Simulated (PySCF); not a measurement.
# What settings do to a single point of [Gd(PH3)2]3+

The sound run of [Gd(PH3)2]3+ (singlet in the valence; each metal's 4f electrons, 7 of them, lie in its core potential, out of spins and levels) uses PySCF 2.14.0, RKS TPSS, Gd lcecp-1-SVP with ECP53, P def2-SVP, H def2-SVP; non-relativistic Hamiltonian with scalar-relativistic core potentials where named; density fitting; no spin-orbit coupling, grid (50, 194), threshold 1e-8 Eh and 55 cycles, at the relaxed geometry:

```xyz
9

Gd   -1.4091   -0.0334    0.0000
P     0.1904    0.0045    2.5059
H     1.5980    0.0069    2.3104
H    -0.0788    1.1448    3.3128
H    -0.0707   -1.1153    3.3435
P     0.1904    0.0045   -2.5059
H     1.5980    0.0069   -2.3104
H    -0.0707   -1.1153   -3.3435
H    -0.0788    1.1448   -3.3128
```

There Gd1 has a Mulliken charge of 1.91 e and the dipole about the centre of mass is 2.24 D. Each run below changes one thing and starts from free metal ions and neutral atoms unless it says otherwise; with 55 cycles, smearing, a level shift and second-order steps follow where DIIS fails, and their cycles count. Energy shifts count from the sound run. On f atoms grids over 110 angular points are at least (60, 302).

```csv
change,outcome,cycles,energy shift (eV),largest force component (eV/Å),charge on Gd1 (e),dipole about the centre of mass (D)
"start from the bare core Hamiltonian, limit 92 cycles",converged,13,0.0000,0.00,1.91,2.24
```

**Question.** One further run converged with energy shift (eV) 1.87, largest force component (eV/Å) 2.44, charge on Gd1 (e) 1.90, dipole about the centre of mass (D) 2.61. Which change was it?
A. grid (99, 590)
B. spin (2S) set to 1, limit 74 cycles
C. all coordinates × 1.12

**Answer.** C.

**Question.** And the other changes listed?

**Answer.** 
```csv
change,outcome,cycles,energy shift (eV),largest force component (eV/Å),charge on Gd1 (e),dipole about the centre of mass (D)
"grid (99, 590)",converged,10,0.0061,0.00,1.91,2.24
"spin (2S) set to 1, limit 74 cycles",refused,–,–,–,–,–
```

Forces carry noise of the integration grid, about 0.01 to 0.03 eV/Å.

No frequency check is given that shows the relaxed geometry to be a minimum. An lcecp potential fixes the number of 4f electrons, so in runs with it no electron can move into or out of that shell.

Run times: 5 of the runs behind this (PySCF; inputs of 9 atoms) took 7.3 to 82 s of wall time each (median 27 s), on 2 threads of Arm Neoverse V1. The hosts were shared, so the times are rough.
